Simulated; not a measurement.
The structure below was handed to an optimiser as a first guess. SbH3, start shape: trigonal planar.

```xyz
4

Sb     0.0000     0.0000     0.0000
H      1.7950     0.0000     0.0000
H     -0.8975     1.5545     0.0000
H     -0.8975    -1.5545     0.0000
```
Charge 0, spin multiplicity 1.

Q: Describe the outcome of relaxing it with frozen-core CCSD(T)/def2-TZVP with def2 ECPs, restricted as run.

A: After 4 energy evaluations the energy has fallen by 11.8 kcal/mol and the intended bonds are there, in a shape that is trigonal planar. The end point (D3h): first-order saddle, 1135i cm⁻¹. The lowest imaginary mode moves mainly H2, H3, H4. The symmetry of the start probably held the run here.
Followed downhill from there, the structure relaxes by a further 45.1 kcal/mol and now the bonds are those of the previous point, in a shape that is pyramidal, angles summing to 275° (now against before: H–Sb 1.70 against 1.64 Å; sorted bond angles differing by up to 28°). The end point (C3v): minimum.

Final geometry:
```xyz
4

Sb     0.0000     0.0000    -0.5662
H      1.4079     0.0000     0.3871
H     -0.7040     1.2193     0.3871
H     -0.7040    -1.2193     0.3871
```

Frozen orbitals beyond the core potentials: 4. Bonds are judged by distance (1.2 times the sum of covalent radii, 1.32 for bridging hydrogen, 1.5 where pieces are held stiffly; atoms across a flat four-ring of two O, N, S or halogen bridges, and doubly bridged s-block atoms, are not joined).
